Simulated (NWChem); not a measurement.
Program: NWChem. System: C$_{2}$H$_{6}$O$_{2}$Si, charge 0, spin multiplicity 1, at a geometry optimised with B3LYP/def2-SVP. The structure started from a generated list of species. Level: RHF/def2-TZVP.

Input file:

```
start mol
memory heap 200 mb stack 800 mb global 1000 mb
geometry units angstroms nocenter noautoz
  O      0.780387    -2.372803     0.000000
  C     -0.361102    -2.004157     0.000000
  C     -0.817345    -0.558269     0.000000
  O      0.258095     0.324305     0.000000
  Si     0.175806     1.993249     0.000000
  H     -1.222277    -2.729308     0.000000
  H     -1.479006    -0.431868     0.885981
  H     -1.479006    -0.431868    -0.885981
  H      1.576532     2.481008     0.000000
  H     -0.547344     2.484549     1.212485
  H     -0.547344     2.484549    -1.212485
  symmetry group Cs
end
basis spherical
  * library def2-tzvp
end
scf
  rhf
  nopen 0
  maxiter 100
  thresh 1e-7
  semidirect memsize 60000000 filesize 0
end
task scf energy
```

Output (cleaned and shortened):

```
             Northwest Computational Chemistry Package (NWChem) 7.3.0
             --------------------------------------------------------

                                NWChem Input Module
                                -------------------

 Scaling coordinates for geometry "geometry" by  1.889725989
 (inverse scale =  0.529177249)

 Turning off AUTOSYM since
 SYMMETRY directive was detected!

                             Geometry "geometry" -> ""
                             -------------------------

 Output coordinates in angstroms (scale by  1.889725989 to convert to a.u.)

  No.       Tag          Charge          X              Y              Z
 ---- ---------------- ---------- -------------- -------------- --------------
    1 O                    8.0000     0.78038700    -2.37280300     0.00000000
    2 C                    6.0000    -0.36110200    -2.00415700     0.00000000
    3 C                    6.0000    -0.81734500    -0.55826900     0.00000000
    4 O                    8.0000     0.25809500     0.32430500     0.00000000
    5 Si                  14.0000     0.17580600     1.99324900     0.00000000
    6 H                    1.0000    -1.22227700    -2.72930800     0.00000000
    7 H                    1.0000    -1.47900600    -0.43186800     0.88598100
    8 H                    1.0000    -1.47900600    -0.43186800    -0.88598100
    9 H                    1.0000     1.57653200     2.48100800     0.00000000
   10 H                    1.0000    -0.54734400     2.48454900     1.21248500
   11 H                    1.0000    -0.54734400     2.48454900    -1.21248500

 Effective nuclear repulsion energy (a.u.)     220.5691649962

            Nuclear Dipole moment (a.u.)
            ----------------------------
        X                 Y               Z
 ---------------- ---------------- ----------------
     0.0000245664     0.0000151178     0.0000000000

      Symmetry information
      --------------------

 Group name             Cs
 Group number              2
 Group order               2
 No. of unique centers     9

      Symmetry unique atoms

     1    2    3    4    5    6    7    9   10


 Summary of "ao basis" -> "" (spherical)
 ------------------------------------------------------------------------------
       Tag                 Description            Shells   Functions and Types
 ---------------- ------------------------------  ------  ---------------------
 *                         def2-tzvp                  on all atoms

 Summary of "ao basis" -> "ao basis" (spherical)
 ------------------------------------------------------------------------------
       Tag                 Description            Shells   Functions and Types
 ---------------- ------------------------------  ------  ---------------------
 O                         def2-tzvp                11       31   5s3p2d1f
 C                         def2-tzvp                11       31   5s3p2d1f
 Si                        def2-tzvp                13       37   5s5p2d1f
 H                         def2-tzvp                 4        6   3s1p

                                 NWChem SCF Module
                                 -----------------

  ao basis        = "ao basis"
  functions       =   197
  atoms           =    11
  closed shells   =    24
  open shells     =     0
  charge          =   0.00
  wavefunction    = RHF
  use symmetry    = T
  symmetry adapt  = T

 Summary of "ao basis" -> "ao basis" (spherical)
 ------------------------------------------------------------------------------
       Tag                 Description            Shells   Functions and Types
 ---------------- ------------------------------  ------  ---------------------
 O                         def2-tzvp                11       31   5s3p2d1f
 C                         def2-tzvp                11       31   5s3p2d1f
 Si                        def2-tzvp                13       37   5s5p2d1f
 H                         def2-tzvp                 4        6   3s1p

      Symmetry analysis of basis
      --------------------------

        a'        131
        a"         66

 Forming initial guess at       0.1s

      Superposition of Atomic Density Guess
      -------------------------------------

 Sum of atomic energies:        -516.74553660

      Non-variational initial energy
      ------------------------------

 Total energy =    -518.927898
 1-e energy   =   -1148.981213
 2-e energy   =     409.484150
 HOMO         =      -0.320600
 LUMO         =      -0.020285

      Symmetry analysis of molecular orbitals - initial
      -------------------------------------------------

  Numbering of irreducible representations:

     1 a'          2 a"

  Orbital symmetries:

     1 a'          2 a'          3 a'          4 a'          5 a'
     6 a'          7 a'          8 a'          9 a"         10 a'
    11 a'         12 a'         13 a'         14 a'         15 a'
    16 a"         17 a'         18 a'         19 a"         20 a'
    21 a"         22 a'         23 a"         24 a'         25 a"
    26 a'         27 a'         28 a'         29 a"         30 a'
    31 a'         32 a'         33 a"         34 a'

 Starting SCF solution at       6.1s

 ----------------------------------------------
         Quadratically convergent ROHF

 Convergence threshold     :          1.000E-07
 Maximum no. of iterations :          100
 Final Fock-matrix accuracy:          1.000E-09
 ----------------------------------------------

              iter       energy          gnorm     gmax       time
             ----- ------------------- --------- --------- --------
                 1     -517.8617744337  1.50D+00  3.99D-01      8.9
                 2     -517.9838297210  4.70D-01  7.10D-02     14.8
                 3     -518.0045556468  4.35D-02  8.10D-03     22.1
                 4     -518.0048594991  9.78D-04  1.97D-04     34.0
                 5     -518.0048596289  7.28D-07  1.69D-07     56.7
                 6     -518.0048596289  6.27D-09  1.85D-09     72.8

       Final RHF  results
       ------------------

         Total SCF energy =   -518.004859628935
      One-electron energy =  -1152.367129484280
      Two-electron energy =    413.793104859167
 Nuclear repulsion energy =    220.569164996179

        Time for solution =     66.7s

       Symmetry analysis of molecular orbitals - final
       -----------------------------------------------

  Numbering of irreducible representations:

     1 a'          2 a"

  Orbital symmetries:

     1 a'          2 a'          3 a'          4 a'          5 a'
     6 a'          7 a'          8 a'          9 a"         10 a'
    11 a'         12 a'         13 a'         14 a'         15 a'
    16 a"         17 a'         18 a'         19 a"         20 a'
    21 a"         22 a'         23 a"         24 a'         25 a'
    26 a"         27 a'         28 a'         29 a"         30 a'
    31 a"         32 a'         33 a'         34 a'

             Final eigenvalues
             -----------------

              1
    1  -68.8038
    2  -20.5677
    3  -20.5629
    4  -11.3391
    5  -11.3156
    6   -6.1491
    7   -4.2560
    8   -4.2558
    9   -4.2556
   10   -1.4070
   11   -1.3677
   12   -1.0051
   13   -0.8050
   14   -0.7493
   15   -0.6820
   16   -0.6687
   17   -0.6518
   18   -0.6162
   19   -0.5397
   20   -0.5347
   21   -0.5015
   22   -0.4766
   23   -0.4526
   24   -0.4268
   25    0.1079
   26    0.1345
   27    0.1448
   28    0.1611
   29    0.1657
   30    0.1715
   31    0.1974
   32    0.2020
   33    0.2225
   34    0.2711

                       ROHF Final Molecular Orbital Analysis
                       -------------------------------------

 Vector   22  Occ=2.000000D+00  E=-4.766166D-01  Symmetry=a'
              MO Center=  4.7D-01,  1.8D+00,  2.4D-14, r^2= 3.3D+00
   Bfn.  Coefficient  Atom+Function         Bfn.  Coefficient  Atom+Function
  ----- ------------  ---------------      ----- ------------  ---------------
   139      0.254733   5 Si px              181      0.225455   9 H  s
    99     -0.192224   4 O  px              102     -0.176198   4 O  px

 Vector   23  Occ=2.000000D+00  E=-4.525771D-01  Symmetry=a"
              MO Center= -2.7D-01,  1.0D+00,  1.0D-14, r^2= 3.4D+00
   Bfn.  Coefficient  Atom+Function         Bfn.  Coefficient  Atom+Function
  ----- ------------  ---------------      ----- ------------  ---------------
   101      0.308019   4 O  pz              104      0.286794   4 O  pz
   107      0.202512   4 O  pz              141     -0.167227   5 Si pz
   187     -0.152871  10 H  s               193      0.152871  11 H  s

 Vector   24  Occ=2.000000D+00  E=-4.267522D-01  Symmetry=a'
              MO Center=  5.6D-02, -1.9D+00,  2.8D-14, r^2= 2.2D+00
   Bfn.  Coefficient  Atom+Function         Bfn.  Coefficient  Atom+Function
  ----- ------------  ---------------      ----- ------------  ---------------
     7      0.351430   1 O  py               10      0.315778   1 O  py
    13      0.221265   1 O  py              163      0.176303   6 H  s
   164      0.166901   6 H  s                69      0.159766   3 C  py
    72      0.153474   3 C  py

 Vector   25  Occ=0.000000D+00  E= 1.078960D-01  Symmetry=a'
              MO Center= -3.1D-01,  1.7D+00,  1.7D-12, r^2= 7.4D+00
   Bfn.  Coefficient  Atom+Function         Bfn.  Coefficient  Atom+Function
  ----- ------------  ---------------      ----- ------------  ---------------
    67      3.526061   3 C  s               143      1.490697   5 Si py
   170     -1.160973   7 H  s               176     -1.160973   8 H  s
    36     -0.805403   2 C  s               182     -0.541791   9 H  s
     5      0.521464   1 O  s                44     -0.448152   2 C  py
   164     -0.417360   6 H  s                66     -0.411425   3 C  s

 Vector   26  Occ=0.000000D+00  E= 1.344842D-01  Symmetry=a"
              MO Center= -2.8D-01, -2.0D+00, -2.5D-13, r^2= 2.6D+00
   Bfn.  Coefficient  Atom+Function         Bfn.  Coefficient  Atom+Function
  ----- ------------  ---------------      ----- ------------  ---------------
    45      0.819348   2 C  pz               14     -0.521278   1 O  pz
    39      0.280089   2 C  pz               42      0.280431   2 C  pz
     8     -0.267139   1 O  pz              170     -0.236943   7 H  s
   176      0.236943   8 H  s                11     -0.204423   1 O  pz

 Vector   27  Occ=0.000000D+00  E= 1.448091D-01  Symmetry=a'
              MO Center= -1.2D+00,  1.1D-01,  1.7D-14, r^2= 9.2D+00
   Bfn.  Coefficient  Atom+Function         Bfn.  Coefficient  Atom+Function
  ----- ------------  ---------------      ----- ------------  ---------------
    67      3.912633   3 C  s               170     -1.798225   7 H  s
   176     -1.798225   8 H  s               164     -1.468981   6 H  s
    98     -1.009067   4 O  s                44     -0.876536   2 C  py
   142      0.725792   5 Si px              143     -0.636885   5 Si py
   182     -0.537516   9 H  s                66     -0.532101   3 C  s

 center of mass
 --------------
 x =   0.07684113 y =  -0.08108676 z =   0.00000000

 moments of inertia (a.u.)
 ------------------
        1020.392799540293          -6.043363647911           0.000000000000
          -6.043363647911         123.818416546572           0.000000000000
           0.000000000000           0.000000000000        1111.746981454661

  Mulliken analysis of the total density
  --------------------------------------

    Atom       Charge   Shell Charges
 -----------   ------   -------------------------------------------------------
    1 O    8     8.38   0.79  1.18  0.58  0.94  0.33  1.82  1.93  0.75  0.00  0.03  0.00
    2 C    6     5.78   0.86  1.12  0.52  0.57  0.12  1.16  1.07  0.16  0.05  0.14  0.02
    3 C    6     5.94   0.85  1.12  0.48  0.65  0.02  1.20  1.27  0.18  0.03  0.13  0.01
    4 O    8     8.48   0.79  1.18  0.54  0.96  0.27  1.87  2.13  0.70  0.00  0.03  0.00
    5 Si  14    13.53   2.00  0.58  1.39  0.79  0.36  4.12  1.73  0.52  1.28  0.26  0.19  0.24  0.06
    6 H    1     0.93   0.26  0.50  0.14  0.02
    7 H    1     0.90   0.26  0.49  0.12  0.02
    8 H    1     0.90   0.26  0.49  0.12  0.02
    9 H    1     1.04   0.24  0.56  0.23  0.01
   10 H    1     1.06   0.24  0.56  0.25  0.01
   11 H    1     1.06   0.24  0.56  0.25  0.01

       Multipole analysis of the density wrt the origin
       ------------------------------------------------

     L   x y z        total         open         nuclear
     -   - - -        -----         ----         -------
     0   0 0 0     -0.000000      0.000000     48.000000

     1   1 0 0     -1.406057      0.000000      0.000025
     1   0 1 0      0.549257      0.000000      0.000015
     1   0 0 1     -0.000000      0.000000      0.000000

     2   2 0 0    -28.738626      0.000000     69.927979
     2   1 1 0      5.158180      0.000000     13.023570
     2   1 0 1      0.000000      0.000000      0.000000
     2   0 2 0    -30.266001      0.000000    549.225735
     2   0 1 1      0.000000      0.000000      0.000000
     2   0 0 2    -28.124081      0.000000     16.106087

 Task  times  cpu:       72.9s     wall:       72.9s

 Total times  cpu:       73.0s     wall:       73.0s
```
